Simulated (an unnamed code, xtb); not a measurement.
# Ranking isomers of C4H14AuClP2

3 gas-phase structures of C4H14AuClP2, from a drawn sample of its isomers (lower ones may exist). Each was relaxed with GFN2-xTB; where two conformers were screened, the lower at r2SCAN-D4/def2-SVP is listed:

A. `C[P](C)(P)->[Au]([CH3])([CH3])[Cl]`, a singlet
B. `C[P](C)[AuH]([Cl])<-[PH](C)C`, a singlet
C. `C[PH2](C)[P](C)(C)->[Au][Cl]`, a singlet

Q: Make a reasoned guess at their ranking by r2SCAN-D4/def2-SVP single-point energy.

A: Calculated order at r2SCAN-D4/def2-SVP: C (0.0), B (2.5), A (5.2) kcal/mol.

Energies above the lowest of each column, in kcal/mol:

| structure | GFN2-xTB | r2SCAN-D4/def2-SVP |
| --- | --- | --- |
| C | 0.9 | 0.0 |
| B | 0.0 | 2.5 |
| A | 29.7 | 5.2 |

r2SCAN-D4/def2-SVP puts C lowest; GFN2-xTB picks B. Some further structures that were screened fall inside this span and aren't listed. Flexible structures stand in one conformer each, not always the lowest. Frequencies (GFN2-xTB) were run for C alone. Atoms past krypton carry core potentials in the def2 sets, without spin–orbit terms.

Programs: unnamed code, xtb 6.7.1.

Wall time of the runs with 22 atoms in the input: unnamed code (5 runs), 2.9 to 70 s each. They ran on 8 threads of AMD EPYC 7R43 (Zen 3). The times give a sense of scale. The hosts were shared with other jobs. The unnamed code was a development build.
